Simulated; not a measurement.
cis-[Co(NCS)2(en)2]+ (C6H16CoN6S2⁺) was relaxed with PBE-D4 (def2-SVP) in these states: charge +1 quintet, charge +1 singlet, charge +1 triplet, charge +2 doublet. The geometries follow in no particular order.

A:

```xyz
31

Co   -0.0300   -0.0145    0.2576
N    -0.4989   -1.4584    1.3922
C    -0.2638   -1.7760    2.5461
S    -0.0052   -2.2797    4.0330
N     0.1881    1.2483    1.6547
C    -0.2196    1.3602    2.7994
S    -0.7032    1.6011    4.2954
N    -0.4210   -1.3044   -1.2753
C    -1.9040   -1.4462   -1.3409
C    -2.5246   -0.0785   -1.0976
N    -1.9403    0.4461    0.1569
H    -0.0462   -1.0564   -2.2039
H    -0.0127   -2.2177   -1.0268
H    -2.2421   -1.8839   -2.3024
H    -2.1954   -2.1366   -0.5251
H    -2.2773    0.6238   -1.9218
H    -3.6321   -0.1454   -1.0489
H    -2.3177   -0.0570    0.9781
H    -2.1415    1.4455    0.3076
N     1.8692   -0.4837    0.4627
C     2.6764    0.2066   -0.5682
C     2.0958    1.6037   -0.7283
N     0.6299    1.4751   -0.9695
H     2.0776   -0.1103    1.4046
H     2.0516   -1.4971    0.5036
H     3.7529    0.2493   -0.2990
H     2.6007   -0.3671   -1.5164
H     2.2157    2.1663    0.2185
H     2.6063    2.1695   -1.5344
H     0.4432    1.3694   -1.9786
H     0.1686    2.3481   -0.6734
```

B:

```tsv
atom	x (Å)	y (Å)	z (Å)
Co1	-0.3381	-0.3667	0.1736
N2	-1.4444	-0.3830	1.7403
C3	-2.3249	-0.4275	2.5651
S4	-3.4830	-0.4877	3.6706
N5	-0.8119	-2.0646	-0.5823
C6	-1.0388	-3.2224	-0.8385
S7	-1.3474	-4.7545	-1.1911
N8	0.6189	1.4846	1.0324
C9	1.4998	1.0280	2.1298
C10	2.3313	-0.1570	1.6504
N11	1.4224	-1.2051	1.1517
H12	1.1416	2.0950	0.3879
H13	-0.1435	2.0592	1.4157
H14	2.1607	1.8333	2.5162
H15	0.8468	0.7087	2.9676
H16	2.9938	0.1548	0.8146
H17	2.9956	-0.5125	2.4675
H18	0.9773	-1.7050	1.9358
H19	1.9218	-1.9219	0.6087
N20	-1.8127	0.7823	-0.9514
C21	-1.2543	1.3254	-2.2032
C22	-0.2526	0.3250	-2.7699
N23	0.7740	0.0265	-1.7473
H24	-2.5069	0.0468	-1.1508
H25	-2.3113	1.4998	-0.4088
H26	-2.0340	1.5558	-2.9611
H27	-0.7449	2.2847	-1.9690
H28	-0.7712	-0.6265	-3.0060
H29	0.1815	0.7075	-3.7185
H30	1.4935	0.7637	-1.7406
H31	1.2611	-0.8467	-1.9892
```

C:

```xyz
31

Co   -0.136   -0.262    0.466
N     0.672   -1.887    1.180
C     1.726   -2.068    1.754
S     3.137   -2.262    2.488
N    -1.520    0.248    1.740
C    -2.728    0.133    1.696
S    -4.319   -0.019    1.585
N     1.144   -0.662   -1.290
C     0.485   -1.813   -1.958
C    -1.022   -1.610   -1.908
N    -1.421   -1.410   -0.496
H     1.273    0.109   -1.960
H     2.089   -0.931   -0.983
H     0.830   -1.957   -3.004
H     0.755   -2.724   -1.388
H    -1.319   -0.708   -2.484
H    -1.553   -2.473   -2.362
H    -1.343   -2.295    0.032
H    -2.404   -1.102   -0.407
N     1.127    0.842    1.506
C     1.317    2.177    0.895
C    -0.036    2.681    0.411
N    -0.625    1.666   -0.499
H     0.634    0.924    2.412
H     2.027    0.372    1.706
H     1.772    2.893    1.612
H     2.026    2.073    0.046
H    -0.721    2.789    1.275
H     0.063    3.679   -0.066
H    -0.282    1.810   -1.459
H    -1.647    1.789   -0.542
```

D:

```csv
atom,x (Å),y (Å),z (Å)
Co1,0.107,0.027,-0.234
N2,0.570,-1.122,-1.689
C3,0.811,-1.060,-2.868
S4,1.224,-0.868,-4.415
N5,0.794,1.459,-1.296
C6,1.523,1.636,-2.239
S7,2.425,1.769,-3.569
N8,-0.487,-1.575,0.801
C9,0.737,-2.317,1.248
C10,1.771,-1.290,1.672
N11,1.894,-0.315,0.553
H12,-1.082,-1.361,1.619
H13,-1.054,-2.197,0.203
H14,0.500,-3.030,2.064
H15,1.103,-2.902,0.381
H16,1.449,-0.744,2.583
H17,2.746,-1.765,1.907
H18,2.441,-0.731,-0.221
H19,2.413,0.531,0.836
N20,-1.687,0.367,-1.006
C21,-2.525,1.104,-0.021
C22,-1.614,2.100,0.672
N23,-0.412,1.354,1.166
H24,-1.503,0.963,-1.832
H25,-2.169,-0.470,-1.370
H26,-3.384,1.608,-0.512
H27,-2.950,0.374,0.700
H28,-1.256,2.864,-0.047
H29,-2.129,2.627,1.500
H30,-0.613,0.943,2.092
H31,0.357,2.025,1.324
```

Question: Judge from the bond lengths which geometry belongs to which state (an estimate).

Answer: A is the charge +1 singlet (Co1–N23 2.040 Å, Co1–N8 2.041 Å, Co1–N20 1.967 Å); B is the charge +1 quintet (Co1–N23 2.254 Å, Co1–N8 2.254 Å, Co1–N20 2.182 Å); C is the charge +1 triplet (Co1–N23 2.211 Å, Co1–N8 2.209 Å, Co1–N20 1.974 Å); D is the charge +2 doublet (Co1–N23 1.998 Å, Co1–N8 1.998 Å, Co1–N20 1.982 Å).

The restricted singlet is unstable towards broken spin symmetry in Hartree–Fock (as tested in another run); at PBE-D4/def2-SVP this wasn't settled. At PBE0-D4/def2-TZVP a singlet lies 0.56 eV below the charge +1 quintet. At PBE0-D4/def2-TZVP a singlet lies 0.59 eV below the charge +1 triplet. The name describes the singlet; other states may take another shape.

Timing: 4 timed runs behind this (PBE-D4/def2-SVP relaxation; inputs of 31 atoms) took 26 to 79 s of wall time each, on one NVIDIA H100 GPU, with 2 threads of AMD EPYC 7R13. Launch command: `dft run in.yaml --threads 2 --pin off --events-out ev --progress --plain --max-ram 31744MiB --backend cuda --devices 0, --max-vram 18GiB`. The hosts and some GPUs were shared, so the times are rough. The program was a development build.
